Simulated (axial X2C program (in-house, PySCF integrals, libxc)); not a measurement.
## What spin–orbit coupling does to RgS⁺

All values were computed with an in-house all-electron X2C program for linear molecules (integrals from PySCF). Spin-free means the one-electron spin-free X2C Hamiltonian; two-component (2c) means X2C with spin–orbit coupling and atomic mean-field two-electron Coulomb and Gaunt terms, so the difference of the two also holds small scalar two-electron terms. Basis: Rg dyall-v2z [12s14p11d8f], S dyall-v2z [6s7p1d] (cores contracted in-house); Gaussian nuclei, density fitting, unrestricted open shells. Masses: Rg 282 u (mass number), S 31.972 u.

Spin-free state: M_S = 1, Λ = 0 (beyond evenly filled blocks: π+α, π-α); fragments Rg + S+.

| level | Re (Å) | ωe (cm⁻¹) | De (eV) | μ (D) |
| --- | --- | --- | --- | --- |
| PBE0 | 2.103 | 562.1 | 3.873 | 2.72 |
| PBEsol | 2.111 | 547.0 | 4.614 | 2.91 |
| TPSSh | 2.115 | 548.0 | 4.041 | 2.74 |

Dipoles are positive if S is the positive end and refer to the centre of mass.

Two-component determinant lowest at the distance of the search:

Ω = 0 (closed shell); fragments Rg + S+.

```tsv
level	Re (Å)	ωe (cm⁻¹)	De (eV)	μ (D)
PBE0	2.078	575.0	3.429	2.49
PBEsol	2.093	550.9	4.349	2.78
TPSSh	2.093	555.3	3.635	2.51
```

Q: From the two tables, how do the constants change at the PBE0 level (2c against spin-free)?

A: At the PBE0 level Re drops by 0.025 Å and ωe increases by 12.9 cm⁻¹; De changes by -0.444 eV.

One determinant describes the state; a PBE0 search over occupations chose it and may have missed a lower one. The closed shell is kept restricted, so the energy runs too high when the bond is stretched far. De is counted from the lowest determinant-based energies of the atoms at the same level, without counterpoise correction. PBE0 can misorder states that lie within some tenths of an eV, so this need not be the ground state of the molecule. The nearest other spin-free determinant of the search, M_S = 0, Λ = 2, lies 0.78 eV up at the distance of the search. Without a current term, density functionals place determinants with orbital angular momentum somewhat too high. The 2c closed shell (π1/2)² is the Ω = 0⁺ component of the spin-free π² triplet, mixed with the ¹Σ⁺ state; no single spin-free determinant represents it.

Time and hardware: 6 timed runs behind this (inputs of 2 atoms) took 3.6 to 15 s of wall time each (median 9.7 s), on one thread of Arm Neoverse N1. The hosts were shared with other jobs.
